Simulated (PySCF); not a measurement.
ClGeH5SSi. Atoms are numbered in the order given.

```xyz
9

Si     1.6844     0.4590    -0.2035
Cl     1.5242     0.1936     1.8591
S      0.2589    -0.7324    -1.2577
Ge    -1.6269    -0.0105    -0.2320
H      3.0278     0.0123    -0.6459
H      1.4848     1.9098    -0.4504
H     -2.7538    -0.2511    -1.2499
H     -1.4739     1.4885     0.0852
H     -1.8616    -0.8217     1.0519
```
Charge 0, spin multiplicity 1.

Coordinates come from a B3LYP-D3(BJ)/def2-SVP optimisation. This is a generated structure with no PubChem entry under its InChIKey; it may be hypothetical. One conformer was computed; it need not be the lowest.

These are HF/def2-TZVP run with PySCF values and carry that method's errors.

ESP charges are fitted to the potential on shells at 1.4 to 2.0 van der Waals radii. Atomic charges (e):

```tsv
atom	Löwdin	Mulliken	ESP fit	IAO	meta-Löwdin
Si1	-0.23	0.54	0.19	0.91	0.79
Cl2	0.15	-0.32	-0.15	-0.37	-0.35
S3	0.15	-0.47	-0.24	-0.48	-0.45
Ge4	0.26	0.28	0.29	0.66	0.55
H5	-0.05	-0.03	0.03	-0.16	-0.12
H6	-0.06	-0.03	-0.01	-0.17	-0.13
H7	-0.08	0.01	-0.03	-0.12	-0.09
H8	-0.07	0.01	-0.04	-0.13	-0.10
H9	-0.08	0.01	-0.03	-0.13	-0.10
```
